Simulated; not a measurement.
These are the eigenvalues of the occupied orbitals of an atom or ion with whole-number occupations (eV). Calculated with a radial shooting solver on a logarithmic mesh with Libxc functionals: Dirac Kohn-Sham, LDA (Slater exchange, Perdew-Wang correlation), spin-unpolarised, spherical densities, finite nucleus; Fermi nuclear charge, rms radius of each element as measured or else 0.836 A^(1/3) + 0.57 fm.

1s1/2: -173920.1
2s1/2: -41295.50
2p1/2: -40467.96
2p3/2: -32380.58
3s1/2: -16241.58
3p1/2: -15925.07
3p3/2: -13726.69

Which element is it, and in what charge state? The configuration may be excited. Open shells, if any, fill j = l - 1/2 first.

Answer. Z = 106, seaborgium, charge +89: Sg89+ in [Ne] 3s2 3p5. The list shows which subshells hold electrons but not how many an open one holds; the 1s level, -6391.4 hartree, gives Z - s = 113.1 by -(Z - s)^2/2, which with screening and relativity narrows Z to a few neighbours, and the depths of the outer levels then fix element, charge and occupations together.

The calculation behind this took 0.07 s (wall time) on one thread (processor not recorded).
